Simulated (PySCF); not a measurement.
# Unknown compound

Molecular formula: C5H7ClN2Si. Simulated spectra:

¹H NMR (500 MHz, computed): δ 7.01 (s, 1H), 6.88 (m, 1H), 6.78 (m, 1H), 5.70 (m, 1H), 5.03 (s, 3H).

¹³C{¹H} NMR (computed): δ 143.8 (C), 141.4 (CH), 133.1 (C), 128.4 (CH), 121.9 (CH2).

- NMR shieldings at PBE0/pcSseg-1/GIAO
- geometry from GFN2-xTB
- program: PySCF 2.14.0 with density-fitted response routines
- rapidly exchanging positions averaged, a single conformation, relativity neglected, gas phase

Scale: TMS for ¹H, ¹³C (reference shieldings calculated alike).

Problem. Deduce the structure.

Solution. 
Rings plus π bonds: 4 (1 ring in the answer). 5 carbon signals for 5 carbons: no two carbons are equivalent. Carbon types of the structure: 2 × C, 2 × CH, 1 × CH2, leaving 3 H on heteroatoms. δC 143.8: aromatic carbon bearing chlorine. δC 141.4: aromatic CH between two ring heteroatoms. δC 133.1: substituted aromatic carbon next to a ring nitrogen. δC 128.4: alkene CH; as expected for a trigonal carbon in a double bond. δC 121.9: terminal =CH2 carbon; the olefinic region. δH 6.88, 5.70: hydrogen on a terminal =CH2 carbon; olefinic region. δH 6.78: hydrogen on an alkene CH; olefinic region.

The compound is SMILES C=Cc1c(Cl)ncn1[SiH3].

The data come from this structure; uniqueness wasn't tested.

Carbons that carry Cl, above all several Cl atoms, come out too deshielded, partly because spin–orbit coupling is missing. Shifts are as computed. Against solution values, carbons near 30 ppm lie about +3 ppm off and those near 130 ppm about +5 ppm; carbons on Cl a further +6 ppm. Of 1211 compounds with measured shifts, 218 miss one by over three times the rms of a fit or turn the order of signals round; such compounds aren't used in these exercises. No couplings were computed; multiplicities are counted from neighbouring protons, with m where these are inequivalent, close in shift, in a saturated or five-membered ring or joined by F or P, and br s for small geminal =CH2 splittings.

Cost: the PBE0/pcSseg-1 NMR shielding run behind this (16 atoms in its input) took 79 s (wall time) on one thread of Arm Neoverse N1, with a peak memory of 0.9 GiB. The host was shared with other jobs, which can slow a run.
